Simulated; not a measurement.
Reaction (cleavage of the Si–Si bond): `C[SiH2][SiH](F)[SiH3]` + `CCS` → `CCS[SiH2]C` + `F[SiH2][SiH3]`

Isolated molecules relaxed with PBE0-D4/def2-TZVP; ΔE leaves out vibrations. CCSD(T)/CBS is the MP2 limit (def2-TZVPP, def2-QZVPP) plus CCSD(T) − MP2 in def2-TZVPP, frozen cores. DFT in def2-TZVPP. Each species was taken in one conformer, which may not be the lowest.

`C[SiH2][SiH](F)[SiH3]`:

Cartesian coordinates in Å:
```
C 0.958 1.137 2.269
Si -0.334 0.357 1.155
Si 0.514 -0.139 -0.975
F 1.839 -1.054 -0.822
Si -1.044 -1.252 -2.328
H 1.810 0.465 2.396
H 0.540 1.351 3.255
H 1.325 2.072 1.841
H -1.486 1.282 0.948
H -0.866 -0.893 1.766
H 0.936 1.120 -1.657
H -2.230 -0.367 -2.489
H -1.480 -2.522 -1.688
H -0.483 -1.556 -3.672
```

`CCS`:

Cartesian coordinates in Å:
```
C 0.484 0.294 -0.779
C -0.535 -0.422 0.082
S -0.831 0.365 1.688
H 0.194 1.332 -0.946
H 0.581 -0.200 -1.750
H 1.468 0.294 -0.304
H -1.517 -0.422 -0.397
H -0.261 -1.466 0.242
H 0.417 0.225 2.165
```

`CCS[SiH2]C`:

```xyz
15

C    -1.203   -1.147    1.799
C    -0.924   -1.591    0.378
S     0.709   -1.076   -0.255
Si    0.352    0.986   -0.659
C     1.836    1.640   -1.579
H    -1.229   -0.058    1.878
H    -2.170   -1.532    2.134
H    -0.432   -1.513    2.480
H    -0.913   -2.681    0.308
H    -1.692   -1.233   -0.311
H    -0.896    1.103   -1.466
H     0.138    1.767    0.592
H     2.741    1.533   -0.977
H     1.980    1.101   -2.517
H     1.703    2.701   -1.806
```

`F[SiH2][SiH3]`:

Z-matrix (Å, degrees):
```
Si
Si 1 2.343
F 1 1.607 2 109.8
H 1 1.486 2 111.3 3 -119.2
H 1 1.486 2 111.3 3 119.2
H 2 1.489 1 108.2 3 179.8
H 2 1.487 1 110.7 3 60.5
H 2 1.487 1 110.7 3 -60.8
```

```tsv
level	ΔE (kJ/mol)
PBE0	-52.0
MP2/def2-TZVPP	-70.5
```

Task: What does CCSD(T)/CBS give? (Estimate.)

Result: Computed: -62.3 kJ/mol. The listed levels differ from it by 10.3, -8.2 kJ/mol.

Largest T1 diagnostic among the species: 0.012.

From PBE to PBE0 (25 % exact exchange), in def2-TZVPP and without D4, ΔE moves by −4.8 kJ/mol.

CCSD(T)/CBS has its own doubt, a few kJ/mol and more with outer-core shells, so smaller differences from it don't rank the levels.

Wall times of runs on species here (8 to 15 atoms): PBE0-D4/def2-TZVPP single point (4 runs), 1.4 to 2.1 s each on 2 to 4 threads, plus one NVIDIA H100 GPU for 2 of the runs; MP2/def2-QZVPP single point (4 runs), 3.6 to 9.5 s each on 2 to 4 threads, plus one NVIDIA H100 GPU for 2 of the runs; PBE0-D4/def2-TZVP relaxation (4 runs), 8.5 to 26 s each on 2 to 4 threads, plus one NVIDIA H100 GPU for 2 of the runs; PBE0-D4/def2-TZVP vibrational analysis (2 runs), 40 to 50 s each on 2 to 4 threads. They ran on AMD EPYC 7R13 or Intel Xeon Platinum 8259CL (where recorded). Some hosts and some GPUs were shared, and the program was a development build.
